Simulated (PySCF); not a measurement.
# A survey of ¹⁹F NMR shifts

[PySCF: geometry from GFN2-xTB; PBE0/pcSseg-1 with gauge-including orbitals; non-relativistic; one averaged value for each set of equivalent atoms; one conformer; isolated molecule]

Shieldings were converted by a linear fit to measured shifts: ¹⁹F: δ = 146.13 − 0.903σ +14.6 on sp3 carbon (rms 6.0 ppm, 223 shifts, 7.0 ppm with the 5 outliers that the fit left out vs CFCl3, solution or neat liquid). A few per cent of atoms miss by over 2 rms, more outside the fitted compound classes.

Question: Give the ¹⁹F shifts of `FCC#C[C@@H]1[SiH2][C@@H]1[SiH2]Cl`.

Answer: 
| compound | environment | δ (ppm) |
| --- | --- | --- |
| FCC#C[C@@H]1[SiH2][C@@H]1[SiH2]Cl | fluorine on an sp3 carbon | -211.4 |

Question: Match the shifts -49.0, -100.5, -180.8, -218.3, -265.3, -280.9 ppm to `FCC1=C[SiH2]S1`, `CCO[SiH2]O[C@@H]1C[C@H](F)O1`, `FC(F)(Cl)C1=CC=CC1`, `CO[Si]1(CF)OCCCO1`, `F[C@@H]1[SiH2]C=CS1`, `FC[SiH2]C=C=S`.

Answer: -49.0: FC(F)(Cl)C1=CC=CC1 (fluorine of a CF2 group); -100.5: CCO[SiH2]O[C@@H]1C[C@H](F)O1 (fluorine on an sp3 carbon); -180.8: F[C@@H]1[SiH2]C=CS1 (fluorine on an sp3 carbon); -218.3: FCC1=C[SiH2]S1 (fluorine on an sp3 carbon); -265.3: FC[SiH2]C=C=S (fluorine on an sp3 carbon); -280.9: CO[Si]1(CF)OCCCO1 (fluorine on an sp3 carbon).

Timing: 7 timed runs behind this (PBE0/pcSseg-1 NMR shielding; inputs of 11 to 21 atoms) needed 26 to 86 s of wall time each (median 34 s), on one thread of various Arm Neoverse and Intel Xeon processors. The hosts were shared with other jobs.
